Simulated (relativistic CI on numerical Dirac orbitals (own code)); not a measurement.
**Sensitivity of the levels of Hs⁸⁺ to α and to the nuclear radius**

Computed by Dirac-Coulomb-Breit CI, orbitals from a KLI potential per configuration, derivatives by finite differences, unscaled Slater integrals, QED left out (own radial code, finite nucleus).

Configuration list (outside the closed core [Xe] 4f14 5d10): 5f14 6s2 6p6, 5f14 6s2 6p5 6d, 5f12 6s2 6p6 6d2, 5f13 6s2 6p6 6d, 5f14 6s2 6p5 6f, 5f13 6s2 6p6 7s, 5f14 6s2 6p5 7s, 5f14 6s 6p6 6d. Levels of other configurations are missing.

With x = (α/α₀)² − 1 an excitation energy changes as ω = ω₀ + qx; K = 2q/ω₀ is the relative enhancement. Terms are leading LS components, so labels can repeat. The field-shift factor is F = δν/δ⟨r²⟩ for the transition from the lowest level.

Lowest level 5f14 6s2 6p6 1S_0.

| Level | ω₀ (cm⁻¹) | q (cm⁻¹) | K | F (GHz/fm²) |
| --- | --- | --- | --- | --- |
| 5f14 6s2 6p5 6d 3P°_0 | 317499 | 14690 | 0.0926 | 114 |
| 5f14 6s2 6p5 6d 3P°_1 | 327099 | 16360 | 0.1 | 122 |
| 5f14 6s2 6p5 6d 3F°_3 | 337497 | 13530 | 0.0802 | 116 |
| 5f14 6s2 6p5 6d 3D°_2 | 339830 | 10930 | 0.0643 | 125 |
| 5f14 6s2 6p5 6d 3F°_4 | 352925 | 28930 | 0.164 | 148 |
| 5f14 6s2 6p5 6d 1D°_2 | 358519 | 18570 | 0.104 | 164 |
| 5f14 6s2 6p5 6d 3D°_3 | 372613 | 26940 | 0.145 | 147 |
| 5f13 6s2 6p6 6d 3P°_2 | 375616 | -138000 | -0.735 | 236 |
| 5f13 6s2 6p6 6d 3H°_5 | 381228 | -156100 | -0.819 | 241 |
| 5f13 6s2 6p6 6d 3D°_3 | 388150 | -146300 | -0.754 | 238 |
| 5f13 6s2 6p6 6d 3G°_4 | 390718 | -152200 | -0.779 | 241 |
| 5f14 6s2 6p5 6d 1P°_1 | 391699 | -40120 | -0.205 | 224 |
| 5f13 6s2 6p6 6d 3H°_6 | 405020 | -135300 | -0.668 | 270 |
| 5f13 6s2 6p6 6d 3P°_1 | 407805 | -119300 | -0.585 | 257 |
| 5f13 6s2 6p6 6d 1D°_2 | 408049 | -134100 | -0.657 | 275 |
| 5f13 6s2 6p6 6d 3H°_4 | 413690 | -130200 | -0.629 | 266 |
| 5f13 6s2 6p6 6d 3D°_3 | 414956 | -134600 | -0.649 | 271 |
| 5f13 6s2 6p6 6d 3G°_5 | 416754 | -135300 | -0.649 | 271 |
| 5f13 6s2 6p6 6d 1G°_4 | 417610 | -130600 | -0.625 | 266 |
| 5f13 6s2 6p6 6d 3F°_2 | 420214 | -126800 | -0.603 | 264 |
| 5f13 6s2 6p6 6d 3G°_3 | 427887 | -127000 | -0.594 | 263 |
| 5f13 6s2 6p6 6d 3P°_0 | 432100 | -105300 | -0.487 | 289 |
| 5f14 6s2 6p5 7s 3P°_2 | 437403 | -162000 | -0.741 | 1310 |

At this charge configurations can still be misplaced by up to about 7 % of their energy. Levels and lines within the n = 5 or 6 shells can be off by up to 10 % or somewhat more, and those that change n by about 2 %, since core polarisation is missing. Levels that differ in their count of f electrons can be misplaced by several ten thousand cm⁻¹, since the correlation energy of f electrons is missing or only estimated; rates across such gaps can be off by orders of magnitude.
